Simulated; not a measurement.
The gradient vanishes at this geometry of MoO2Cl2 (point group Cs).

```xyz
5

Mo    -0.1852    -0.1852     0.2820
Cl     2.1480    -0.0589    -0.2308
Cl    -0.0589     2.1480    -0.2308
O     -1.8628    -0.0409     0.0899
O     -0.0409    -1.8628     0.0899
```
Charge 0, spin multiplicity 1.

**Question.** Is this stationary point a minimum or a saddle point for PBE/def2-TZVP with def2 ECPs, restricted? Give the evidence from the Hessian.

**Answer.** First-order saddle, 222i cm⁻¹. Modes (cm⁻¹): 222i, 115, 199, 209, 307, 354, 403, 936, 970. The lowest imaginary mode moves mainly O4, O5. Stepping along it and relaxing lowers the energy by 350.0 kJ/mol: the bonds are kept, in a shape that is tetrahedral (that point against this one: Cl–Mo 2.26 against 2.39 Å; sorted bond angles differing by up to 50°), and the point group is then C2v (minimum).
